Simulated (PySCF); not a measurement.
Isomers of CH6N2Si. Isolated molecules, 0 K electronic values unless said otherwise. One relaxed conformer stands for each flexible species; it need not be the lowest. Strings in code marks are SMILES.

Quantity: electronic energy of isomers of CH6N2Si relative to `C=N[SiH2]N`, in kcal/mol.

Case: `C1N[SiH2]N1`. Geometry of `C1N[SiH2]N1` (neutral, multiplicity 1, Å):

```xyz
10

C     -1.0539    -0.2500    -0.0513
N     -0.0880    -0.3764     1.0496
Si     1.1672     0.2769     0.0568
N     -0.1504     0.3198    -1.0612
H     -1.4705    -1.2188    -0.3590
H     -1.8868     0.4223     0.1955
H     -0.1049    -1.2159     1.6021
H      1.7604     1.5822     0.4707
H      2.3177    -0.6147    -0.2721
H     -0.4908     1.0746    -1.6310
```

What is the computed electronic energy of isomers of CH6N2Si relative to `C=N[SiH2]N` (PBE-D3(BJ)/def2-TZVP // PBE0-D4/def2-TZVP (PySCF))?

8.17 kcal/mol.
